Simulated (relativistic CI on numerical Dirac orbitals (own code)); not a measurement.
Cm³⁵⁺: computed level list

Method of calculation: Dirac-Coulomb-Breit CI, KLI orbitals optimised for each configuration, QED by a radiative potential, unscaled Slater integrals (own radial code, finite nucleus).

Configurations in the expansion (outside the closed core [Kr]): 4d10 4f14 5s, 4d10 4f14 5p, 4d10 4f14 5d, 4d10 4f13 5s2, 4d10 4f14 5f, 4d10 4f12 5s 5p2, 4d10 4f13 5s 5p, 4d10 4f14 5g, 4d10 4f13 5p2, 4d10 4f12 5s2 5p, 4d10 4f12 5s 5d2, 4d10 4f13 5p 5d, 4d10 4f13 5s 5d, 4d10 4f12 5s2 5d, 4d10 4f14 6s, 4d9 4f14 5s2. Levels of other configurations are missing.

The lowest level is 4d10 4f14 5s 2S_1/2, with 100 % of that term; Hund's rules for 4d10 4f14 5s give 2S with J = 1/2, in agreement.

```csv
No.,Configuration,Term,J,E (eV),%,Landé g,Lifetime (s),jj configuration (%)
1,4d10 4f14 5s,2S,1/2,0.000,100,1.998,,5s (100)
2,4d10 4f14 5p,2P°,1/2,77.151,100,0.661,1.93e-11,5p1/2 (100)
3,4d10 4f14 5p,2P°,3/2,175.134,100,1.331,1.61e-12,5p3/2 (100)
4,4d10 4f13 5s2,2F°,7/2,200.819,99,1.137,,4f7/2^7 (99)
5,4d10 4f13 5s2,2F°,5/2,215.711,99,0.851,3.41e-05,4f5/2^5 4f7/2^8 (99)
6,4d10 4f13 5s 5p,4D,7/2,268.777,33,1.188,3.43e-09,4f7/2^7 5s 5p1/2 (100)
7,4d10 4f13 5s 5p,2G,7/2,274.266,34,1.109,5.49e-11,4f7/2^7 5s 5p1/2 (99)
8,4d10 4f13 5s 5p,2G,9/2,274.444,39,1.185,4.84e-11,4f7/2^7 5s 5p1/2 (99)
9,4d10 4f13 5s 5p,2D,5/2,274.817,36,1.086,4.80e-11,4f7/2^7 5s 5p1/2 (99)
10,4d10 4f13 5s 5p,4G,5/2,283.909,57,0.763,1.34e-09,4f5/2^5 4f7/2^8 5s 5p1/2 (99)
11,4d10 4f13 5s 5p,2G,7/2,289.580,42,0.989,4.75e-11,4f5/2^5 4f7/2^8 5s 5p1/2 (99)
12,4d10 4f13 5s 5p,2D,5/2,289.687,31,0.996,5.38e-11,4f5/2^5 4f7/2^8 5s 5p1/2 (99)
13,4d10 4f13 5s 5p,4F,3/2,289.970,44,0.667,9.46e-12,4f5/2^5 4f7/2^8 5s 5p1/2 (93)
14,4d10 4f14 5d,2D,3/2,294.612,93,0.787,8.49e-13,5d3/2 (93)
15,4d10 4f14 5d,2D,5/2,312.451,100,1.197,2.30e-12,5d5/2 (100)
16,4d10 4f13 5p2,2F°,7/2,356.474,36,1.138,7.89e-12,4f7/2^7 5p1/2^2 (99)
17,4d10 4f13 5s 5p,4G,11/2,367.166,100,1.268,1.99e-07,4f7/2^7 5s 5p3/2 (100)
18,4d10 4f13 5s 5p,2D,3/2,368.728,71,0.890,5.55e-09,4f7/2^7 5s 5p3/2 (99)
19,4d10 4f13 5s 5p,4D,5/2,369.309,40,1.150,1.24e-10,4f7/2^7 5s 5p3/2 (99)
20,4d10 4f13 5s 5p,2F,7/2,370.214,34,1.222,1.22e-10,4f7/2^7 5s 5p3/2 (100)
21,4d10 4f13 5s 5p,4F,9/2,370.346,57,1.243,1.77e-10,4f7/2^7 5s 5p3/2 (100)
22,4d10 4f13 5p2,2F°,5/2,371.922,40,0.849,7.81e-12,4f5/2^5 4f7/2^8 5p1/2^2 (99)
23,4d10 4f13 5s 5p,2D,5/2,379.584,69,1.121,1.22e-12,4f7/2^7 5s 5p3/2 (98)
24,4d10 4f13 5s 5p,2G,9/2,380.101,70,1.142,1.14e-12,4f7/2^7 5s 5p3/2 (95)
25,4d10 4f13 5s 5p,4D,1/2,380.677,100,-0.012,1.40e-07,4f5/2^5 4f7/2^8 5s 5p3/2 (100)
26,4d10 4f13 5s 5p,2F,7/2,382.410,70,1.122,1.06e-12,4f7/2^7 5s 5p3/2 (98)
27,4d10 4f13 5s 5p,4D,3/2,382.649,58,0.922,8.88e-11,4f5/2^5 4f7/2^8 5s 5p3/2 (99)
28,4d10 4f13 5s 5p,2G,9/2,383.706,65,1.137,2.55e-11,4f5/2^5 4f7/2^8 5s 5p3/2 (96)
29,4d10 4f13 5s 5p,4F,5/2,384.886,51,1.053,7.60e-11,4f5/2^5 4f7/2^8 5s 5p3/2 (98)
30,4d10 4f13 5s 5p,4F,7/2,385.295,31,1.097,6.83e-11,4f5/2^5 4f7/2^8 5s 5p3/2 (99)
```

Energies count from the lowest computed level; ° marks odd parity; lifetimes are radiative, by E1, M1, E2, M2 decay to levels of this space only; some are left blank where a channel outside the calculation adds to the decay or the decay crosses a small, uncertain gap. Filled j subshells are mostly left out of the jj labels.

The mean weight of the leading LS term, summed over parents, in these 30 levels is 63 %, and that of the leading jj configuration (from the same eigenvectors) 99 %, so jj coupling describes them better and the LS labels are nominal.

At this charge energies of transitions that change n are usually good to better than 1 %, and those within a shell (Δn = 0) to a few per cent.

LS names give the leading component of a level, which can be under half, so a name can repeat, a term be missing and a line seem to break the LS rules.

Timing: the run behind this took 1.3 s of wall time on one thread (processor not recorded).
